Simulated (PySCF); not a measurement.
H4Cl2Ga2, singlet, geometry from GFN2-xTB (such geometries of metal compounds can be far from the true shape).

Input for PySCF:
```python
from pyscf import gto, scf, dft

mol = gto.Mole()
mol.atom = '''
    Ga    1.62823657   -0.00036329   -0.00619101
    Ga   -1.62823657    0.00036329    0.00619101
    Cl    0.00032830    1.60113949   -0.00761274
    H     2.36593194    0.00596088    1.35574437
    H     2.35555095   -0.00701433   -1.37369677
    Cl   -0.00032830   -1.60113949    0.00761274
    H    -2.35555095    0.00701433    1.37369677
    H    -2.36593194   -0.00596088   -1.35574437
'''
mol.basis = '3-21g'
mol.verbose = 3
mol.build()

mf = dft.RKS(mol)
mf.xc = 'x3lyp'
mf.kernel()
```

Task: What is the computed nuclear repulsion energy (X3LYP/3-21G (PySCF))?

Result: 773.8936 Eh

Task: What is the computed Mulliken (on the basis functions themselves) charges in atom order (X3LYP/3-21G)?

Result: Ga1 0.55, Ga2 0.55, Cl3 -0.39, H4 -0.08, H5 -0.08, Cl6 -0.39, H7 -0.08, H8 -0.08

Task: What is the computed HOMO-LUMO gap (X3LYP/3-21G)?

Result: 7.14 eV

Task: Give the HOMO energy at the level X3LYP/3-21G.

Result: -8.22 eV

Task: Predict the number of basis functions from X3LYP/3-21G.

Result: 78
